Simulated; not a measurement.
Series [Ni(II)(NH3)5X]: B3LYP-D4/6-31G single points on relaxed structures, gas phase. HOMO and LUMO are taken over both spins. Names give formal oxidation states. The structures are stationary points that may keep the symmetry of their start.

```
                             species  atoms    state            geometry  HOMO (eV)  LUMO (eV)  gap (eV)  point group (within 0.1 Å)
       [Ni(NCS)(NH3)5]+ (CH15N6NiS⁺)     24  triplet     PBE-D4/def2-SVP      -8.62      -3.79      4.83                           –
    [Ni(NCMe)(NH3)5]2+ (C2H18N6Ni²⁺)     27  triplet     PBE-D4/def2-SVP     -13.35      -7.13      6.22                           –
[Ni(dmso-O)(NH3)5]2+ (C2H21N5NiOS²⁺)     31  triplet  r2SCAN-D4/def2-SVP     -12.80      -6.82      5.98                           –
```

The gap (eV) runs from 4.83 ([Ni(NCS)(NH3)5]+) to 6.22 ([Ni(NCMe)(NH3)5]2+).

Timing: 9 of the runs behind this took 5.5 s to 2.4 min of wall time each (median 32 s), on 2 to 4 threads of AMD EPYC 7R13 or Arm Neoverse V1, plus one NVIDIA H100 GPU for 3 of the runs. Shared hosts and GPUs; development build.
